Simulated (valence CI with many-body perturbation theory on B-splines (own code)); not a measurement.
**Basis-set convergence for No³¹⁺**

Computed by configuration interaction combined with many-body perturbation theory (CI+MBPT): three valence electrons over a frozen Dirac-Fock core [Xe] 4f14, radial functions for each j: 7 s, 7 p, 8 d, 6 f, 4 g, 1 h, with the one-electron correlation potential Σ1, the two-electron term Σ2, the three-electron term Σ3, Breit, model QED; selected CI, second order for the rest, scaled by the run's own slope (own B-spline code, finite nucleus).

No measured spectrum was set against this ion. As an estimate, large intervals hold to a few tenths of a per cent, small ones and those within an open d or f shell to about a per cent. Only levels of the ground parity were solved; by the run's estimate the other parity begins above the list, which can be wrong where configurations are misplaced.

The reference run has the lowest level (5d3/2^3) J=3/2 and an ionisation energy of 971.585 eV. Its largest variational space holds 4677 state functions.

Levels are named by their leading jj configuration (3d3/2^4 stands for four electrons in 3d with j = 3/2), which in mixed levels can hold well under half, so a name can repeat and another be missing. Letters in brackets count levels of one name in rising energy.

Changed runs:
A. basis 6 s, 6 p, 5 d, 5 f, 1 g
B. basis 5 s, 5 p, 4 d, 4 f

Excitation energies of the reference run in cm⁻¹, and shifts in cm⁻¹:

| Level | Reference | A | B |
| --- | --- | --- | --- |
| (5d3/2^2 5d5/2) J=5/2 [a] | 159047 | -180 | -562 |
| (5d3/2^2 5d5/2) J=3/2 | 171006 | -137 | -135 |
| (5d3/2^2 5d5/2) J=7/2 | 182479 | -41 | +173 |
| (5d3/2^2 5d5/2) J=9/2 | 182925 | -5.8 | +362 |
| (5d3/2^2 5d5/2) J=1/2 | 182983 | -82 | +185 |
| (5d3/2^2 5d5/2) J=5/2 [b] | 232884 | +96 | +906 |
| (5d3/2 5d5/2^2) J=7/2 [a] | 338067 | -174 | -416 |
| (5d3/2 5d5/2^2) J=9/2 | 349514 | -133 | -110 |
| (5d3/2 5d5/2^2) J=3/2 [a] | 357981 | -88 | -58 |
| (5d3/2 5d5/2^2) J=1/2 | 364368 | -52 | +365 |
| (5d3/2 5d5/2^2) J=5/2 [a] | 366107 | -99 | +166 |
| (5d3/2 5d5/2^2) J=11/2 | 370552 | -6.1 | +649 |
| Ionisation energy (eV) | 971.585 | -0.048 | -0.129 |

Time and hardware: 3 timed runs behind this took 58 to 70 s of wall time each, on one thread of AMD EPYC 7R43 (Zen 3). The hosts were shared with other jobs, which can slow a run.
